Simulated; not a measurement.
Reactions of C5H12O2 (`OCCCCCO`).

Gas-phase electronic energies from the program, PBE0-D4/def2-TZVP geometries. CCSD(T)/CBS adds triple-zeta CCSD(T) − MP2 to the extrapolated MP2 energy (def2 sets, frozen cores). This one scheme is used for every species, atoms too. For atomizations the MP2-based limit and the directly extrapolated one differ by several kJ/mol either way, and by 10 to 25 for some Ge, Se and Sn compounds, so smaller differences from it don't rank the levels. DFT in def2-TZVPP. B3LYP here is the variant with VWN-RPA as its local correlation; programs differ in this. Open shells (•) are unrestricted, without spin–orbit coupling. Spin–orbit coupling would lower the free atoms: a little for C, O. def2 core potentials past Kr. Bonds to Te are less sure, by a few kJ/mol each and by 10 to 20 or more in all where they break to atoms, as the def2 sets lack core-valence functions. One conformer a species, not always the lowest.

```
                                             reaction  CCSD(T)/CBS(def2) (eV)
             `OCCCCCO` + propane → `CCCCCCCO` + CH₃OH                       ?
        `OCCCCCO` + `N[SiH3]` → `OCCN[SiH3]` + `CCCO`                    0.27
                                `OCCCCCO` → `CCOCOCC`                    0.38
          `OCCCCCO` + silanol → `OCO[SiH3]` + `CCCCO`                       ?
          `OCCCCCO` + `CCCCC` → `CCCCCCCCO` + ethanol                   -0.02
                      `OCCCCCO` → 5 C• + 12 H• + 2 O•                   77.68
`OCCCCCO` + `[SiH3][TeH]` → `OC[SiH2][TeH]` + `CCCCO`                   -0.15
                  `OCCCCCO` + H₂O → `OCCCO` + ethanol                       ?
              `OCCCCCO` + `C#CS` → `C#CSCO` + `CCCCO`                   -0.07
                     `OCCCCCO` + H₂ → `CCCCO` + CH₃OH                   -0.52
```

(1) Fill in the missing values. (Estimate.)

Largest T1 diagnostic: 0.013, for `C#CS`.

## Answers

(1) Computed: `OCCCCCO` + propane → `CCCCCCCO` + CH₃OH: +0.12 eV; `OCCCCCO` + silanol → `OCO[SiH3]` + `CCCCO`: +0.24 eV; `OCCCCCO` + H₂O → `OCCCO` + ethanol: +0.50 eV.

Wall-clock times of runs on species here (2 to 27 atoms): PBE0-D4/def2-TZVPP single point (21 runs), 0.05 to 12 s each on 2 to 5 threads, plus one NVIDIA H100 GPU for 5 of the runs; PBE0-D4/def2-TZVP relaxation (21 runs), 0.15 to 56 s each on 2 to 5 threads, plus one NVIDIA H100 GPU for 5 of the runs; CCSD(T)/def2-TZVPP single point (21 runs), 0.1 s to 16 min each on 2 to 5 threads, plus one NVIDIA H100 GPU for 5 of the runs; PBE0-D4/def2-TZVP vibrational analysis (15 runs), 0.15 s to 3.7 min each on 2 to 4 threads. They ran on various AMD EPYC and Arm Neoverse processors (where recorded). Some hosts and some GPUs were shared, so the times are rough. The program was a development build.
